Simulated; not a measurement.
Program: an electronic-structure code.

input.yaml

```yaml
crystal:
  periodic: [false, false, false]
  atoms:
    - { symbol: C, position_ang: [-0.499627, -1.314787, 1.938366] }
    - { symbol: Si, position_ang: [0.592371, -1.520485, 0.40359] }
    - { symbol: F, position_ang: [2.187163, -1.361138, 0.849401] }
    - { symbol: Si, position_ang: [0.016837, -0.015049, -1.248223] }
    - { symbol: F, position_ang: [-1.582382, -0.159629, -1.696764] }
    - { symbol: C, position_ang: [0.285147, 1.817323, -0.701102] }
    - { symbol: O, position_ang: [-0.08497, 2.838281, -1.709758] }
    - { symbol: H, position_ang: [-0.22578, -2.037111, 2.725789] }
    - { symbol: H, position_ang: [-1.558758, -1.488378, 1.682418] }
    - { symbol: H, position_ang: [-0.422119, -0.303209, 2.370709] }
    - { symbol: H, position_ang: [0.400749, -2.893864, -0.083353] }
    - { symbol: H, position_ang: [0.830947, -0.237494, -2.450802] }
    - { symbol: H, position_ang: [1.371221, 1.976288, -0.512087] }
    - { symbol: H, position_ang: [-0.230937, 2.004206, 0.276667] }
    - { symbol: H, position_ang: [-1.101563, 2.644248, -1.81535] }
basis:
  gaussian: { orbitals: STO-3G }
hamiltonian:
  xc: pbe
md:
  timestep: 0.5
  n_steps: 25
  ensemble: nve
  temperature: 500.0
  initial_velocities: maxwell_boltzmann
  seed: 55106
  friction: 0.01
scf:
  lower_state_search: "off"
```

Launched with:

```bash
$ dft run input.yaml --threads 1 --pin off --max-ram 2048MiB --backend cpu --events-out ev --progress --plain --runs-dir out
```

**Question.** What happens when this is run?

**Answer.** The program refused the input.

```
Error: invalid value for `md.friction`: only applies to ensemble: nvt_langevin or npt_langevin — drop it or switch ensemble
```

Run time: the PBE/STO-3G dynamics run behind this (15 atoms in its input) lasted 0.04 s of wall time on one thread of Intel Xeon Platinum 8259CL (Skylake/Cascade Lake). The host was shared, and the program was a development build.
